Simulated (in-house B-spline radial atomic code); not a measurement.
Configurations of Ra II (Ra+), with energies counted from [Rn] 7s1. Level of theory: Dirac-Hartree-Fock, average of configuration, Fermi nucleus of rms radius 5.7211 fm; calculated with a B-spline radial code for spherical atoms. Energies include first-order Breit, QED and recoil terms.

Occupations are held fixed; configurations that lie above the ionisation limit could autoionise.

```tsv
configuration	E - E(ref) (eV)	highest orbital	its <r> (bohr)
[Rn] 6f1	7.098	6f5/2	13.56
[Xe] 4f14 5d10 6s2 6p5 6d1 7s1	17.257	6d5/2	3.442
[Xe] 4f14 5d10 6s2 6p5 7s1 7g1	25.531	7g7/2	31.59
[Xe] 4f14 5d10 6s2 6p5 7s1 9g1	25.971	9g7/2	55.53
[Xe] 4f14 5d9 6s2 6p6 7s1 9p1	80.599	9p3/2	17.25
[Kr] 4d10 4f14 5s2 5p5 5d10 6s2 6p6 7s1 7g1	185.92	7g7/2	31.61
[Kr] 4d10 4f14 5s2 5p5 5d10 6s2 6p6 7s1 9f1	185.97	9f7/2	35.22
[Kr] 4d10 4f14 5s2 5p5 5d10 6s2 6p6 7s1 11g1	186.59	11g7/2	85.5
```

Task: Order these further configurations by energy, lowest first.
A. [Rn] 6g1
B. [Xe] 4f14 5d10 6s2 6p5 6g1 7s1
C. [Xe] 4f14 5d10 6s2 6p5 7s2
D. [Rn] 7p1
E. [Xe] 4f14 5d9 6s2 6p6 7s1 10p1

Result: D (2.7132 eV), A (7.9237 eV), C (16.445 eV), B (25.129 eV), E (81.352 eV).

Task: How far above the reference does [Xe] 4f14 5d10 5f1 6s2 6p5 7s1 lie?

Result: 22.135 eV; its least bound orbital is 5f7/2 with <r> = 3.577 bohr.

Task: How far above the reference does [Rn] 10s1 lie?

Result: 7.6206 eV; its least bound orbital is 10s1/2 with <r> = 22.58 bohr.

Task: How far above the reference does [Xe] 4f14 5d10 6s1 6p6 7s2 lie?

Result: 37.98 eV; its least bound orbital is 7s1/2 with <r> = 4.197 bohr.

Time and hardware: 17 timed runs behind this took 1.7 to 10 s of wall time each (median 4.3 s), on one thread (processor not recorded).
